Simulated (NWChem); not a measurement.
|  | SMILES | formula | geometry optimised at |
|---|---|---|---|
| A | OCC1CC1 | C4H8O | PBE-D3(BJ)/def2-SVP |
| B | [OH][MoH3]([OH])[OH] | MoH6O3 | PBE0/def2-SVP |
| C | [OH][Sn][F] | SnHOF, singlet | PBE0/def2-SVP |
| D | OC[SiH](F)F | CH4F2OSi | PBE0/def2-SVP |

Rank by vertical ionisation energy (ΔSCF), lowest first, as NWChem gives it at B3LYP/def2-SVP; def2 core potentials past Kr. Flexible species stand in one conformer each, which need not be the lowest.

A (9.49 eV), B (10.04 eV), C (10.40 eV), D (11.03 eV)
